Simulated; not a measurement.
An input meant for `Sc1sc(-c2sc(-c3sc(S)c4c3OCCO4)c3c2OCCO3)c2c1OCCO2` (charge 0, singlet; atoms displaced at random, 0.15 Å in each coordinate).

```yaml
crystal:
  periodic: [false, false, false]
  atoms:
    - {symbol: S, position_ang: [-7.060921, -1.380395, -0.139619]}
    - {symbol: C, position_ang: [-4.999342, -0.647439, -0.185484]}
    - {symbol: S, position_ang: [-3.666631, -1.870530, -0.058574]}
    - {symbol: C, position_ang: [-2.459533, -0.478389, -0.032558]}
    - {symbol: C, position_ang: [-1.293930, -0.807953, 0.057970]}
    - {symbol: S, position_ang: [0.146074, 0.545181, -0.180645]}
    - {symbol: C, position_ang: [1.316039, -0.632427, -0.195924]}
    - {symbol: C, position_ang: [2.690238, -0.428328, 0.121368]}
    - {symbol: S, position_ang: [4.076452, -1.477191, -0.207293]}
    - {symbol: C, position_ang: [5.396943, -0.132615, -0.086407]}
    - {symbol: S, position_ang: [7.109308, -0.624383, -0.251002]}
    - {symbol: C, position_ang: [4.605105, 1.120315, -0.106585]}
    - {symbol: C, position_ang: [3.008864, 1.003968, 0.122064]}
    - {symbol: O, position_ang: [2.354380, 2.237864, 0.170309]}
    - {symbol: C, position_ang: [3.175062, 3.354316, 0.554953]}
    - {symbol: C, position_ang: [4.569589, 3.486556, -0.337718]}
    - {symbol: O, position_ang: [5.536997, 2.148573, 0.041748]}
    - {symbol: C, position_ang: [0.748854, -2.170521, -0.102148]}
    - {symbol: C, position_ang: [-0.663179, -2.351139, -0.043978]}
    - {symbol: O, position_ang: [-1.142708, -3.547960, -0.148314]}
    - {symbol: C, position_ang: [-0.777983, -4.162839, -0.630052]}
    - {symbol: C, position_ang: [0.897055, -4.303312, -0.192944]}
    - {symbol: O, position_ang: [1.719434, -3.494728, -0.436582]}
    - {symbol: C, position_ang: [-3.571002, 0.557022, 0.201460]}
    - {symbol: C, position_ang: [-4.504313, 0.698800, 0.194289]}
    - {symbol: O, position_ang: [-5.781407, 1.738198, 0.401225]}
    - {symbol: C, position_ang: [-4.806935, 2.510046, 0.580521]}
    - {symbol: C, position_ang: [-3.495010, 2.863669, 0.088137]}
    - {symbol: O, position_ang: [-2.687527, 1.582223, 0.214086]}
    - {symbol: H, position_ang: [-7.247450, -1.732445, 1.554516]}
    - {symbol: H, position_ang: [7.425038, -0.292684, -1.494012]}
    - {symbol: H, position_ang: [2.436011, 3.776970, 0.335656]}
    - {symbol: H, position_ang: [3.338946, 2.832539, 1.678495]}
    - {symbol: H, position_ang: [4.107743, 3.201625, -1.341597]}
    - {symbol: H, position_ang: [4.733887, 4.032779, 0.419495]}
    - {symbol: H, position_ang: [-0.403516, -4.536684, -1.546076]}
    - {symbol: H, position_ang: [-1.066981, -5.152606, -0.518213]}
    - {symbol: H, position_ang: [0.775585, -4.553178, 1.049992]}
    - {symbol: H, position_ang: [1.374150, -5.141701, -0.426216]}
    - {symbol: H, position_ang: [-4.531867, 2.735595, 1.893511]}
    - {symbol: H, position_ang: [-5.332725, 3.560802, 0.711394]}
    - {symbol: H, position_ang: [-3.822018, 2.612540, -1.042595]}
    - {symbol: H, position_ang: [-2.793951, 3.760956, 0.467064]}
basis:
  gaussian: {orbitals: def2-mTZVP, fitting: {mean_field: def2-universal-jkfit}}
hamiltonian: {xc: {name: HF}}
correlation: {active_space: {window: {electrons: 3, orbitals: 2}}}
scf: {omitted_lower_state_checks: [starts]}
output: {forces: true}
```

```sh
$ dft run in.yaml --threads 2 --pin off --events-out ev --progress --plain --max-ram 32768MiB --backend cuda --devices 0, --max-vram 18GiB
```

Shortened log:

```
Functional definition: HF
2704 factors; integrals over basis functions are off by at most 8.9e-1 eV
mean field evaluation 1: about -84988.6006 eV, gradient 1.0e2 eV
mean field evaluation 2: about -84907.9122 eV, gradient 1.8e2 eV
mean field evaluation 4: about -85015.4836 eV, gradient 1.8e1 eV
mean field evaluation 8: about -85019.0913 eV, gradient 5.6e0 eV
mean field evaluation 16: about -85019.9163 eV, gradient 1.1e-5 eV
mean field -85019.91631216 eV, -3124.4242959028 hartree, gradient 1.9e-6 eV, S^2 0.000000; 0 other end points of the search recorded, 0 dependent functions left out
reference -85019.91631216 eV, -3124.4242959028 hartree; 125, 125 occupied and 513, 513 virtual orbitals, 2704 factors
Error: 3 electrons in 2 orbitals form no window around the highest filled level of the reference
```

(1) What is wrong with this run?

Answers

(1) The active space doesn't fit the electrons. The run stopped with an error.

Timing: the calculation behind this (43 atoms in its input) lasted 15 s of wall time on one NVIDIA H100 GPU, with 2 threads of AMD EPYC 7R13. The host and GPU were shared, and the program was a development build.
